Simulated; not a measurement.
Values are calculated unless marked as measured or tabulated.
All-electron atom: Rf2+ in [Rn] 5f14 7s2.

Level of theory: scalar-relativistic Kohn-Sham, PBE, spin-polarised, spherical densities, finite nucleus; Fermi nuclear charge, rms radius 5.95 fm (estimated from 0.836 A^(1/3) + 0.57 fm) (a radial shooting solver on a logarithmic mesh with Libxc functionals).

Energy parts (hartree):
total: -38460.1796
kinetic: 48102.0877
electron-nucleus: -99931.7473
Hartree: 13961.5061
exchange-correlation: -592.0261

Orbitals (lengths in bohr, moments of r in powers of bohr; <r^-3> diverges for s and p1/2):
orbital  occ.  eigenvalue (hartree)   <1/r>  <r^-3>      <r^2>      <r>
1s          2             -5794.049   156.3       -  0.0001812  0.01124
2s          2             -1139.155   36.93       -   0.002660  0.04712
2p          6             -897.8191   28.35   81660   0.002577  0.04576
3s          2             -299.0261   13.40       -    0.01713   0.1222
3p          6             -233.8040   11.05   20810    0.01949   0.1295
3d         10             -187.7221   10.07    2028    0.01645   0.1187
4s          2             -81.98660   5.874       -    0.07716   0.2615
4p          6             -60.80061   4.963    5831    0.09384   0.2876
4d         10             -43.23486   4.467   529.8     0.1012   0.2969
4f         14             -25.93774   4.123   123.3    0.09405   0.2850
5s          2             -19.93343   2.743       -     0.3085   0.5253
5p          6             -13.05655   2.302    1556     0.4038   0.5998
5d         10              -6.92134   1.942   120.3     0.5375   0.6882
6s          2              -3.52849   1.174       -      1.448    1.139
6p          6              -1.90746  0.8983   245.7      2.333    1.441
5f         14              -1.33462   1.411   16.41      1.050   0.9357
7s          2              -0.74614  0.4442       -      8.919    2.829

The highest occupied level is 7s at -20.304 eV. Summed over all electrons, <r^2> = 61.24 bohr^2, which gives a Langevin (diamagnetic) susceptibility term of -48.5 x 10^-6 cm^3/mol.

Timing: the run behind this took 0.37 s of wall time on one thread (processor not recorded).
